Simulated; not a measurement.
`C[SiH](F)[SiH2]O` + PH₃ → `C[SiH](F)P` + silanol at 700 K and 1 bar (cleavage of the Si–Si bond).

Program: an electronic-structure code. Geometries: PBE0-D4/def2-TZVP. ΔE: electronic, gas phase. CCSD(T)/CBS is the MP2 limit (def2-TZVPP, def2-QZVPP) plus CCSD(T) − MP2 in def2-TZVPP, frozen cores. This one scheme is used for every species. Each species was taken in one conformer, which may not be the lowest.

```
           species  CCSD(T)/CBS energy (Eh)  H − E (kJ/mol)  S (J/(mol·K))
`C[SiH](F)[SiH2]O`               -795.50494           303.2          523.9
               PH₃               -342.72256            91.5          248.3
      `C[SiH](F)P`               -771.55123           249.5          453.4
         `O[SiH3]`               -366.69042           144.6          321.7
```

H − E and S are ideal-gas, rigid-rotor, harmonic terms from PBE0-D4/def2-TZVP, for one conformer and one mirror image of each species. 1 Eh = 2625.50 kJ/mol, R = 8.31446 J/(mol·K).

Task: By hand: ΔE, ΔH, ΔS and ΔG.

Result: ΔE = (-771.55123) + (-366.69042) − (-795.50494) − (-342.72256) = -0.01415 Eh = -37.2 kJ/mol. Δ(H − E) = 249.5 + 144.6 − 303.2 − 91.5 = -0.6, so ΔH = -37.8 kJ/mol. ΔS = 453.4 + 321.7 − 523.9 − 248.3 = 2.9 J/(mol·K). ΔG = -37.8 − 700 × (2.9)/1000 = -39.8 kJ/mol.

Task: By hand: the equilibrium constant, and the temperature at which ΔG would vanish if ΔH and ΔS stayed fixed.

Result: log₁₀ K = −ΔG/(RT ln 10) = 3.0. ΔH and −TΔS have one sign here, so there is no such temperature. One of them is within its doubt of zero, so this could turn.

The number of gas molecules stays the same, so ΔS is small and ΔH decides. A doubt of 5 kJ/mol in ΔE shifts log₁₀ K by 0.4 here. Other conformers and mirror images would add mixing entropy, several J/(mol·K) or more a flexible species. Modes under 60 cm⁻¹, often nearly free rotors, make the harmonic entropy too high. These are equilibria of isolated gas molecules and say nothing of rates. Largest T1 diagnostic: 0.013 (customary marks: 0.02 for closed shells, 0.045 for open ones).

Wall times of runs on species here (4 to 12 atoms): PBE0-D4/def2-TZVPP single point (4 runs), 0.65 to 9.1 s each on 2 to 4 threads; CCSD(T)/def2-QZVPP single point, 10 s on 2 threads; MP2/def2-QZVPP single point (3 runs), 4.3 to 74 s each on 2 to 4 threads; PBE0-D4/def2-TZVP relaxation (4 runs), 2.5 to 82 s each on 2 to 4 threads; CCSD(T)/def2-TZVPP single point (4 runs), 1 s to 7.3 min each on 2 to 4 threads; PBE0-D4/def2-TZVP vibrational analysis (4 runs), 8.5 s to 11 min each on 2 to 4 threads. The processor was Arm Neoverse V1 (where recorded). Some hosts were shared, so the times are rough. The program was a development build.
